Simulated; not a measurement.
Ionisation ladder of samarium, from Sm+ to Sm11+. Each ion is in the ground configuration listed by NIST, and IE = E(next ion) - E(this ion). Calculated with a radial shooting solver on a logarithmic mesh with Libxc functionals: non-relativistic Kohn-Sham, r2SCAN, spin-polarised, spherical densities, point nucleus; open shells are filled with parallel spins first (spin-orbit coupling, left out, can overturn this in heavy ions); meta-GGA in the generalised Kohn-Sham scheme; relativity is left out, which matters for an element this heavy.

species          configuration  IE, Delta-SCF (eV)  <r> HOMO (bohr)  IE, NIST (eV)       kind  error (eV)
Sm+               [Xe] 4f6 6s1              10.486             4.11          11.08  semi-emp.      -0.592
Sm2+                  [Xe] 4f6              28.882            0.916           23.6  semi-emp.      +5.332
Sm3+                  [Xe] 4f5              47.846            0.854           41.6  semi-emp.      +6.206
Sm4+                  [Xe] 4f4              68.897            0.809           62.7  semi-emp.      +6.197
Sm5+                  [Xe] 4f3              84.925             1.50             87     theory      -2.075
Sm6+     [Kr] 4d10 4f4 5s2 5p4              96.564             1.50            103     theory      -6.436
Sm7+     [Kr] 4d10 4f4 5s2 5p3              117.55            0.782            118     theory        -0.4
Sm8+     [Kr] 4d10 4f4 5s2 5p2              132.23             1.41            141     theory        -8.8
Sm9+     [Kr] 4d10 4f4 5s2 5p1              146.84             1.39            158     theory       -11.2
Sm10+        [Kr] 4d10 4f4 5s2              176.31            0.747            179     theory        -2.7
Sm11+        [Kr] 4d10 4f3 5s2              204.29            0.721            208     theory        -3.7

Reference values: NIST Atomic Spectra Database (exp. = measured, semi-emp. = semi-empirical, theory = theoretical value adopted there). Errors are taken from the NIST values before rounding. The ionisation energy per charge of the ion left behind rises most, in proportion, at Sm2+ ([Xe] 4f6), from 5.243 to 9.627 eV. Against the entries that are not theoretical the mean signed error is +10.5 % and the largest +22.6 %. Relativity is left out here, which matters for elements this heavy. Open shells are spherical and high-spin; term and fine-structure splittings are not resolved.

Time and hardware: 12 timed runs behind this needed 0.16 to 0.21 s of wall time each (median 0.19 s), on one thread (processor not recorded).
